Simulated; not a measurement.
The seaborgium ion Sg2+, 104 electrons, occupied as [Hg] 5f14 6p4 6d3 7s1 7d2 (not the ground configuration).

All-electron calculation, Dirac Kohn-Sham, PBE, spin-unpolarised, spherical densities, finite nucleus; open shells are shared between the two j in proportion to 2j + 1; Fermi nuclear charge, rms radius 5.97 fm (estimated from 0.836 A^(1/3) + 0.57 fm). Program: a radial shooting solver on a logarithmic mesh with Libxc functionals.

Energy parts (hartree):
total: -40740.1819
kinetic: 54949.3991
electron-nucleus: -109732.6392
Hartree: 14670.4107
exchange-correlation: -627.3526

Orbitals (lengths in bohr, moments of r in powers of bohr):
| orbital | occ. | eigenvalue (hartree) | <r^2> |
|---|---|---|---|
| 1s1/2 | 2 | -6069.303 | 0.0001705 |
| 2s1/2 | 2 | -1202.013 | 0.002446 |
| 2p1/2 | 2 | -1167.813 | 0.001613 |
| 2p3/2 | 4 | -874.8857 | 0.002764 |
| 3s1/2 | 2 | -317.6890 | 0.01601 |
| 3p1/2 | 2 | -301.3214 | 0.01410 |
| 3p3/2 | 4 | -231.3988 | 0.02008 |
| 3d3/2 | 4 | -205.7388 | 0.01479 |
| 3d5/2 | 6 | -192.9914 | 0.01633 |
| 4s1/2 | 2 | -88.57138 | 0.07237 |
| 4p1/2 | 2 | -80.73806 | 0.07072 |
| 4p3/2 | 4 | -61.26937 | 0.09542 |
| 4d3/2 | 4 | -49.00457 | 0.09162 |
| 4d5/2 | 6 | -45.68575 | 0.09887 |
| 4f5/2 | 6 | -29.53847 | 0.08676 |
| 4f7/2 | 8 | -28.58622 | 0.09001 |
| 5s1/2 | 2 | -22.46261 | 0.2874 |
| 5p1/2 | 2 | -19.08864 | 0.3018 |
| 5p3/2 | 4 | -13.78435 | 0.4065 |
| 5d3/2 | 4 | -8.85858 | 0.4742 |
| 5d5/2 | 6 | -8.08699 | 0.5143 |
| 6s1/2 | 2 | -4.59085 | 1.281 |
| 6p1/2 | 1.33333 | -3.47588 | 1.505 |
| 6p3/2 | 2.66667 | -2.49067 | 2.145 |
| 5f5/2 | 6 | -2.46825 | 0.8285 |
| 5f7/2 | 8 | -2.32924 | 0.8716 |
| 6d3/2 | 1.2 | -1.21522 | 3.593 |
| 6d5/2 | 1.8 | -1.12851 | 3.955 |
| 7s1/2 | 1 | -1.09652 | 6.542 |
| 7d3/2 | 0.8 | -0.37637 | 23.02 |
| 7d5/2 | 1.2 | -0.36286 | 24.47 |

The highest occupied level is 7d5/2 at -9.874 eV. The density falls to 0.001 e/bohr^3 at r = 5.61 bohr. Summed over all electrons, <r^2> = 98.96 bohr^2, which gives a Langevin (diamagnetic) susceptibility term of -78.4 x 10^-6 cm^3/mol.

The run behind this took 0.36 s of wall time on one thread (processor not recorded).
